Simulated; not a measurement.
The multiplicity was assumed; other spin states weren't computed. def2 core potentials replace the inner electrons of Pd.

B3LYP has the VWN-RPA correlation part, as in Gaussian. 

**Pd phthalocyanine (charge 0, multiplicity 1)**

Method: B3LYP-D3(BJ)/def2-SVP // PBE-D3(BJ)/def2-SVP.

| Property | Result |
|---|---|
| HOMO | -5.28 eV |
| dipole moment | 0.00 D |
| LUMO | -3.00 eV |
| HOMO–LUMO gap | 2.28 eV |
| vertical ionisation energy (Delta-SCF) | 6.33 eV |
| vertical electron affinity (Delta-SCF) | 1.91 eV |
| charge on the central atom (Mulliken) | 0.46 e |
| total energy | -1794.1381 Ha |
| cost | about 80 core-minutes (a rough figure) |

Bonded distances (Å): Pd1–N2 1.993, Pd1–N16 1.993, Pd1–N30 1.993, Pd1–N44 1.993, N2–C4 1.382, N2–C5 1.382, N3–C4 1.327, N3–C19 1.327, C4–C6 1.463, C5–C7 1.464, C5–N45 1.327, C6–C7 1.417, C6–C8 1.402, C7–C9 1.402, C8–C10 1.404, C8–H12 1.100, C9–C11 1.404, C9–H13 1.100, C10–C11 1.414, C10–H14 1.101, C11–H15 1.101, N16–C18 1.382, N16–C19 1.382, N17–C18 1.327, N17–C33 1.327, C18–C20 1.464, C19–C21 1.464, C20–C21 1.417, C20–C22 1.402, C21–C23 1.402, C22–C24 1.404, C22–H26 1.100, C23–C25 1.404, C23–H27 1.100, C24–C25 1.414, C24–H28 1.101, C25–H29 1.101, N30–C32 1.382, N30–C33 1.382, N31–C32 1.327, N31–C47 1.327, C32–C34 1.464, C33–C35 1.464, C34–C35 1.417, C34–C36 1.402, C35–C37 1.402, C36–C38 1.404, C36–H40 1.100, C37–C39 1.404, C37–H41 1.100, C38–C39 1.414, C38–H42 1.101, C39–H43 1.101, N44–C46 1.382, N44–C47 1.382, N45–C46 1.327, C46–C48 1.464, C47–C49 1.464, C48–C49 1.417, C48–C50 1.402, C49–C51 1.402, C50–C52 1.404, C50–H54 1.100, C51–C53 1.404, C51–H55 1.100, C52–C53 1.414, C52–H56 1.101, C53–H57 1.101. Angles (°): N2–Pd1–N16 90.0, N2–Pd1–N30 180.0, N2–Pd1–N44 90.0, N16–Pd1–N30 90.0, N16–Pd1–N44 180.0, N30–Pd1–N44 90.0, Pd1–N2–C4 125.2, Pd1–N2–C5 125.2, C4–N2–C5 109.7, C4–N3–C19 124.2, N2–C4–N3 127.7, N2–C4–C6 108.4, N3–C4–C6 123.8, N2–C5–C7 108.4, N2–C5–N45 127.7, C7–C5–N45 123.8, C4–C6–C7 106.7, C4–C6–C8 132.1, C7–C6–C8 121.2, C5–C7–C6 106.7, C5–C7–C9 132.1, C6–C7–C9 121.2, C6–C8–C10 117.6, C6–C8–H12 120.4, C10–C8–H12 121.9, C7–C9–C11 117.6, C7–C9–H13 120.4, C11–C9–H13 122.0, C8–C10–C11 121.2, C8–C10–H14 119.6, C11–C10–H14 119.2, C9–C11–C10 121.2, C9–C11–H15 119.6, C10–C11–H15 119.2, Pd1–N16–C18 125.2, Pd1–N16–C19 125.2, C18–N16–C19 109.7, C18–N17–C33 124.2, N16–C18–N17 127.7, N16–C18–C20 108.4, N17–C18–C20 123.8, N3–C19–N16 127.7, N3–C19–C21 123.8, N16–C19–C21 108.4, C18–C20–C21 106.7, C18–C20–C22 132.1, C21–C20–C22 121.2, C19–C21–C20 106.7, C19–C21–C23 132.1, C20–C21–C23 121.2, C20–C22–C24 117.6, C20–C22–H26 120.4, C24–C22–H26 121.9, C21–C23–C25 117.6, C21–C23–H27 120.4, C25–C23–H27 122.0, C22–C24–C25 121.2, C22–C24–H28 119.6, C25–C24–H28 119.2, C23–C25–C24 121.2, C23–C25–H29 119.6, C24–C25–H29 119.2, Pd1–N30–C32 125.2, Pd1–N30–C33 125.2, C32–N30–C33 109.7, C32–N31–C47 124.2, N30–C32–N31 127.7, N30–C32–C34 108.4, N31–C32–C34 123.8, N17–C33–N30 127.7, N17–C33–C35 123.8, N30–C33–C35 108.4, C32–C34–C35 106.7, C32–C34–C36 132.1, C35–C34–C36 121.2, C33–C35–C34 106.7, C33–C35–C37 132.1, C34–C35–C37 121.2, C34–C36–C38 117.6, C34–C36–H40 120.4, C38–C36–H40 122.0, C35–C37–C39 117.6, C35–C37–H41 120.4, C39–C37–H41 121.9, C36–C38–C39 121.2, C36–C38–H42 119.6, C39–C38–H42 119.2, C37–C39–C38 121.2, C37–C39–H43 119.6, C38–C39–H43 119.2, Pd1–N44–C46 125.2, Pd1–N44–C47 125.2, C46–N44–C47 109.7, C5–N45–C46 124.2, N44–C46–N45 127.7, N44–C46–C48 108.4, N45–C46–C48 123.8, N31–C47–N44 127.7, N31–C47–C49 123.8, N44–C47–C49 108.4, C46–C48–C49 106.7, C46–C48–C50 132.1, C49–C48–C50 121.2, C47–C49–C48 106.7, C47–C49–C51 132.1, C48–C49–C51 121.2, C48–C50–C52 117.6, C48–C50–H54 120.4, C52–C50–H54 121.9, C49–C51–C53 117.6, C49–C51–H55 120.4, C53–C51–H55 121.9, C50–C52–C53 121.2, C50–C52–H56 119.6, C53–C52–H56 119.2, C51–C53–C52 121.2, C51–C53–H57 119.6, C52–C53–H57 119.2.
Charge 0, spin multiplicity 1.
